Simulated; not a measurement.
Species: B36 (hexagon with a central hole), charge 0, multiplicity 1, gas phase. Level: B3LYP-D3(BJ)/def2-SVPD // PBE0-D3(BJ)/def2-SVP. B3LYP has the VWN-RPA correlation part, as in Gaussian. The multiplicity was assumed; other spin states weren't computed. The geometry has C6v symmetry (within 0.05 Å) and had no frequency check at the DFT level, so a distortion to lower symmetry isn't ruled out. 1 Ha = 27.2114 eV.

| state (all at the geometry of the parent) | total energy (Ha) |
|---|---|
| parent, N electrons | -893.86440 |
| N − 1 electrons | -893.60627 |
| N + 1 electrons | -893.96872 |

Q: Work out the vertical ionisation energy, the vertical electron affinity, and from them the chemical potential μ = −(IE + EA)/2, the hardness η = IE − EA and the electrophilicity μ²/(2η).

A: IE = E(N − 1) − E(N) = 0.25813 Ha = 7.02 eV. EA = E(N) − E(N + 1) = 0.10432 Ha = 2.84 eV. Both are measured against an electron at rest far away. Fundamental gap IE − EA = 4.18 eV. μ = −(7.02 + 2.84)/2 = -4.93 eV. η = 4.18 eV. μ²/(2η) = 2.91 eV.
